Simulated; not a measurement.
Input:

Input:
```yaml
crystal:
  periodic: [false, false, false]
  atoms:
    - {symbol: Si, position_ang: [-0.83391929, 0.11700443, -0.05170771]}
    - {symbol: P, position_ang: [1.33206519, -0.04264171, -0.58157033]}
    - {symbol: H, position_ang: [-1.54447564, -0.85968741, -0.87564436]}
    - {symbol: H, position_ang: [-1.25071185, 1.48017077, -0.37702595]}
    - {symbol: H, position_ang: [-1.10175193, -0.15065373, 1.36351930]}
    - {symbol: H, position_ang: [1.55295267, -1.22423181, 0.10219461]}
    - {symbol: H, position_ang: [1.78715011, 0.72295405, 0.47638883]}
basis:
  gaussian:
    orbitals: def2-TZVP
hamiltonian:
  xc: b3lyp
  dispersion: d3bj
relax: {f_tol: 0.002, max_steps: 150}
```

### Question
Which total energy does the run end on?

### Answer
-633.91770 Eh (B3LYP-D3(BJ)/def2-TZVP). The basis has 104 functions.
